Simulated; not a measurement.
The rutherfordium ion Rf4+, configuration [Rn] 5f14.

All-electron calculation, scalar-relativistic Kohn-Sham, r2SCAN, spin-polarised, spherical densities, finite nucleus; meta-GGA in the generalised Kohn-Sham scheme; Fermi nuclear charge, rms radius 5.95 fm (estimated from 0.836 A^(1/3) + 0.57 fm). Program: a radial shooting solver on a logarithmic mesh with Libxc functionals.

Energy parts (eV):
total: -1046628.60
kinetic: 1309163.43
electron-nucleus: -2717637.72
Hartree: 377942.17
exchange-correlation: -16096.48

Orbitals (lengths in bohr, moments of r in powers of bohr):
1s: occ. 2; eigenvalue (eV) -157847.7; <1/r> 156.3
2s: occ. 2; eigenvalue (eV) -31091.17; <1/r> 36.95
2p: occ. 6; eigenvalue (eV) -24503.19; <1/r> 28.36
3s: occ. 2; eigenvalue (eV) -8193.911; <1/r> 13.41
3p: occ. 6; eigenvalue (eV) -6409.130; <1/r> 11.06
3d: occ. 10; eigenvalue (eV) -5145.729; <1/r> 10.07
4s: occ. 2; eigenvalue (eV) -2270.536; <1/r> 5.873
4p: occ. 6; eigenvalue (eV) -1689.512; <1/r> 4.971
4d: occ. 10; eigenvalue (eV) -1205.592; <1/r> 4.470
4f: occ. 14; eigenvalue (eV) -729.8138; <1/r> 4.122
5s: occ. 2; eigenvalue (eV) -568.2601; <1/r> 2.726
5p: occ. 6; eigenvalue (eV) -381.0116; <1/r> 2.293
5d: occ. 10; eigenvalue (eV) -211.6663; <1/r> 1.939
5f: occ. 14; eigenvalue (eV) -56.6055; <1/r> 1.419
6s: occ. 2; eigenvalue (eV) -117.5153; <1/r> 1.173
6p: occ. 6; eigenvalue (eV) -72.4037; <1/r> 0.9106

The highest occupied level is 5f at -56.606 eV. For comparison, the ionisation energy in NIST's Atomic Spectra Database is 64 eV (theoretical). In exact Kohn-Sham theory the highest level is minus the ionisation energy, but local and semilocal functionals leave it too shallow, through self-interaction and a potential that decays too fast; potentials with the right tail come closer.

Beside tabulated values, note that scalar-relativistic runs lack spin-orbit coupling.

Cost: the calculation behind this took 0.28 s of wall time on one thread (processor not recorded).
